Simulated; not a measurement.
The numbers below are computed, except where a source is named.
Coulomb parameter of the 5f shell of the berkelium ion Bk3+ in the model configuration [Rn] 5f7 6d1, as a second difference U = [E(n + 1) + E(n - 1) - 2 E(n)] / (1)^2 with all orbitals relaxed. "Bare": the charge of the atom changes with n. "Screened": the 6d shell takes up the change at fixed total charge, which measures U(5f,5f) + U(6d,6d) - 2 U(5f,6d). Code: a radial shooting solver on a logarithmic mesh with Libxc functionals. Model: scalar-relativistic Kohn-Sham, LDA (Slater exchange, Perdew-Wang correlation), spin-unpolarised, spherical densities, finite nucleus; Fermi nuclear charge, rms radius 5.82 fm (estimated from 0.836 A^(1/3) + 0.57 fm). Estimate both.

Answer. U(bare) = 15.351 eV, U(screened by 6d) = 2.890 eV, against the Slater integral F0(5f,5f) = 22.016 eV with frozen orbitals.

Timing: 5 timed runs behind this took 0.27 to 0.28 s of wall time each (median 0.28 s), on one thread (processor not recorded).
